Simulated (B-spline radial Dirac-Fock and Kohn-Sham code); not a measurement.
## Electron momentum distribution of Lr¹⁵⁺: Compton profiles

System: Lr¹⁵⁺, configuration 1s2 2s2 2p6 3s2 3p6 3d10 4s2 4p6 4d10 4f14 5s2 5p6 5d10 5f8 6s2.

Method: the impulse approximation on Dirac-Fock orbitals of the configuration average with a finite nucleus. Computed with a radial atomic solver. pz is in atomic units of momentum; subshell profiles are per electron, for a selection of subshells; open shells are spread over both j values by their weights.

```tsv
pz	J total	J 3p1/2	J 4p3/2	J 5p3/2	J 6s1/2
1.4	5.351	0.0284	0.0669	0.128	0.0980
2.1	4.958	0.0284	0.0660	0.108	0.0465
3	4.314	0.0283	0.0628	0.0695	0.0423
4.4	3.070	0.0281	0.0525	0.0232	0.0151
6.5	2.003	0.0271	0.0302	0.0118	0.00648
9.5	1.333	0.0240	0.00927	0.00653	0.00222
14	0.7280	0.0164	0.00526	0.00136	0.000847
20	0.3731	0.00698	0.00304	0.000970	0.000265
29	0.1672	0.00154	0.000503	0.000153	8.15e-05
43	0.06319	0.000988	0.000346	8.99e-05	3.30e-05
63	0.02245	0.000618	0.000137	3.68e-05	3.39e-06
92	0.008117	0.000194	2.46e-05	6.61e-06	2.35e-06
130	0.003160	4.95e-05	3.57e-06	< 1e-6	1.41e-06
```

Problem. What is the peak value J(0), and which subshell contributes most to it?

Solution. J(0) = 6.025. The 6s1/2 subshell gives the largest part, 11 %.

Mean momentum ⟨p⟩ by subshell (a.u.): 1s1/2 142, 2s1/2 50.0, 2p1/2 64.2, 2p3/2 47.3, 3s1/2 24.1, 3p1/2 28.6, 3p3/2 23.6, 3d3/2 28.3, 3d5/2 27.0, 4s1/2 13.0, 4p1/2 14.7, 4p3/2 12.6, 4d3/2 14.3, 4d5/2 13.7, 4f5/2 15.3, 4f7/2 15.0, 5s1/2 6.87, 5p1/2 7.42, 5p3/2 6.50, 5d3/2 6.86, 5d5/2 6.60, 5f5/2 6.38, 5f7/2 6.28, 6s1/2 3.70.
